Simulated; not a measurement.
Values are calculated unless marked as measured or tabulated.
The rutherfordium ion Rf2+, [Rn] 5f14 7s2. Level of theory: non-relativistic Kohn-Sham, LDA (Slater exchange, Perdew-Wang correlation), spin-polarised, spherical densities, point nucleus (a radial shooting solver on a logarithmic mesh with Libxc functionals). Every spin shell is full or empty, so the densities are truly spherical. Functionals are evaluated on that one density, not self-consistently. Rank these exchange functionals by their error against the exact value of the orbitals, and give that value: LDA, PBE, OPTX, AM05, B86b, G96, APBE, TPSS, MS2.

Answer. Exact: -527.341 hartree. From best to worst, with 100 (|E| - |E exact|)/|E exact| (equal figures are ties): B86b +0.01, APBE +0.22, PBE -0.30, TPSS -0.46, G96 +0.51, MS2 -0.66, OPTX +2.23, AM05 -3.19, LDA -3.34.

Time and hardware: the calculation behind this needed 0.42 s of wall time on one thread (processor not recorded).
